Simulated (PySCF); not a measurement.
Magnetic shielding above rings: a mixed set.

Probes without a nucleus sit at each ring's centroid and 1 Å off its mean plane on both sides; NICS is minus the shielding there, NICSzz its component along the normal. Level: GIAO PBE0/pcSseg-1 (PySCF, non-relativistic, gas phase) on the GFN2-xTB geometries, one conformer each. Atom numbers follow the mapped SMILES.

Task: Order these rings by mean NICS(1)zz, lowest (most negative) first (ppm).
A. ring C6–C7–C8–C9–O10 in `[CH3:1][CH2:2][CH2:3][CH2:4][PH2+:5][c:6]1[cH:7][cH:8][cH:9][o:10]1` (charge +1)
B. ring C4–C5–C6–C8–S9 in `[O:1]=[C:2]([Cl:3])[c:4]1[cH:5][c:6]([F:7])[cH:8][s:9]1`
C. ring C6–C7–C8–C10–C11–N12 in `[F:1][C:2]([F:3])=[C:4]([F:5])[C@@H:6]1[CH2:7][C@H:8]([F:9])[CH2:10][CH:11]=[N:12]1`
D. ring P4–C5–C6–C7–C9–C10 in `[CH3:1]/[CH:2]=[CH:3]\[PH+:4]1[CH2:5][CH2:6][C:7](=[O:8])[CH2:9][CH2:10]1` (charge +1)
E. ring C2–C3–C4–N5–C9 in `[F:1][C@H:2]1[CH2:3][CH2:4][N:5]([SiH2:6][NH:7][SiH3:8])[CH2:9]1`
F. ring Si2–O3–C4–C5 in `[CH3:1][Si@@H:2]1[O:3][CH2:4][C@H:5]1[F:6]`
G. ring C2–C3–C5–S6–C7–C8 in `[O:1]=[c:2]1[c:3]([F:4])[cH:5][s:6][cH:7][c:8]1[Cl:9]`

Result: A (-26.8), B (-23.8), G (-8.4), E (-5.4), C (0.8), F (2.5), D (4.5).

| SMILES | ring | NICS(0) | NICS(1) | NICS(1)zz | HOMA | rms pucker (Å) | ring atoms with four or more neighbours |
| --- | --- | --- | --- | --- | --- | --- | --- |
| CCCC[PH2+]c1ccco1 | 5-membered ring with O; formal bonds all aromatic | -11.8 | -10.6 | -26.8 | 0.53 | 0.00 | 0 |
| O=C(Cl)c1cc(F)cs1 | 5-membered ring with S; formal bonds all aromatic | -14.2 | -11.0 | -23.8 | 0.90 | 0.00 | 0 |
| O=c1c(F)cscc1Cl | 6-membered ring with S; bonds drawn aromatic by RDKit's count | -4.1 | -5.4 | -8.4 | 0.21 | 0.00 | 0 |
| F[C@H]1CCN([SiH2]N[SiH3])C1 | 5-membered ring with N; formal bonds all single | -5.4 | -3.9 | -5.4 | – | 0.17 | 4 |
| FC(F)=C(F)[C@@H]1C[C@H](F)CC=N1 | 6-membered ring with N; formal bonds 1 double, 5 single | -1.5 | -2.8 | 0.8 | – | 0.20 | 4 |
| C[Si@@H]1OC[C@H]1F | 4-membered ring with O and Si; formal bonds all single | -0.9 | -0.1 | 2.5 | – | 0.04 | 3 |
| C/C=C\[PH+]1CCC(=O)CC1 | 6-membered ring with P; formal bonds all single | -0.7 | -1.4 | 4.5 | – | 0.26 | 5 |

NICS(0) gives another order. The isotropic NICS(1) gives another order. HOMA uses Krygowski's 1993 parameters; it is left out where a ring has a four-coordinate atom, a triple bond, no multiple bond or a kind of bond without parameters. NICS(1) and NICS(1)zz are means over the two faces.

Run times: 7 timed runs behind this (PBE0/pcSseg-1 NMR shielding; inputs of 11 to 24 atoms) took 7.9 s to 2.3 min of wall time each (median 67 s), on one thread of AMD EPYC 9R45 or Arm Neoverse V1 (where recorded). Some hosts were shared, so the times are rough.
